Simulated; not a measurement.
Intended: C4H9NaO, charge -1, doublet, at the geometry of the source list (a state made from the parent by changing its charge; the spin is typed, not shown lowest) (a gas-phase anion, which may not be bound at this level), B3LYP/STO-3G.

The program was given this input:
Input:
```yaml
crystal:
  periodic: [false, false, false]
  atoms:
    - {symbol: Na, position_ang: [1.75540000, 2.12710000, 1.42110000]}
    - {symbol: O, position_ang: [0.33980000, 0.98330000, 1.23090000]}
    - {symbol: C, position_ang: [-0.00320000, 0.13190000, 0.22460000]}
    - {symbol: C, position_ang: [1.09250000, -0.92960000, -0.01160000]}
    - {symbol: C, position_ang: [-1.31440000, -0.60360000, 0.59010000]}
    - {symbol: C, position_ang: [-0.23230000, 0.89090000, -1.10010000]}
    - {symbol: H, position_ang: [0.79550000, -1.64270000, -0.77630000]}
    - {symbol: H, position_ang: [1.27870000, -1.46100000, 0.91880000]}
    - {symbol: H, position_ang: [2.01770000, -0.43470000, -0.32360000]}
    - {symbol: H, position_ang: [-1.16720000, -1.15260000, 1.51560000]}
    - {symbol: H, position_ang: [-1.61260000, -1.29120000, -0.19690000]}
    - {symbol: H, position_ang: [-2.09990000, 0.12920000, 0.74920000]}
    - {symbol: H, position_ang: [0.69920000, 1.37720000, -1.40690000]}
    - {symbol: H, position_ang: [-0.98950000, 1.65590000, -0.94480000]}
    - {symbol: H, position_ang: [-0.55990000, 0.22000000, -1.89000000]}
basis:
  gaussian:
    orbitals: STO-3G
hamiltonian:
  xc: b3lyp
total_charge: -1
magnetization: {spin_polarized: true, initial_magnetization: 2}
```

What the program printed (banner, timings and long lists left out):

```
Error: a molecule whose nuclei and cores have a total charge of 52 cannot have a net charge of -1 together with 2 unpaired electrons
```

**Question.** Find the mistake and give the fix.

**Answer.** initial_magnetization was given the multiplicity, not the unpaired electrons. The program stops before any SCF cycle: `Error: a molecule whose nuclei and cores have a total charge of 52 cannot have a net charge of -1 together with 2 unpaired electrons`. Mend: 1.
```diff
 total_charge: -1
-magnetization: {spin_polarized: true, initial_magnetization: 2}
+magnetization: {spin_polarized: true, initial_magnetization: 1}
```
The mended run converges to -390.01640 Eh.
